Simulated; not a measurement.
The input:
Input:
```yaml
crystal:
  periodic: [false, false, false]
  atoms:
    - {symbol: Si, position_ang: [-0.24845443, -0.32714290, 0.45770159]}
    - {symbol: H, position_ang: [-0.88585188, -1.16646728, -0.57945722]}
    - {symbol: F, position_ang: [0.48491266, 0.63849643, -0.64759612]}
basis:
  gaussian:
    orbitals: cc-pVTZ
magnetization: {spin_polarized: false}
correlation: {method: mp2}
```

Problem. What total energy does the program with MP2/cc-pVTZ give?

Solution. -389.357862 Ha

Problem. What is the computed MP2 correlation energy (MP2/cc-pVTZ)?

Solution. -0.3548 Eh

Problem. What number of basis functions does MP2/cc-pVTZ give?

Solution. 78
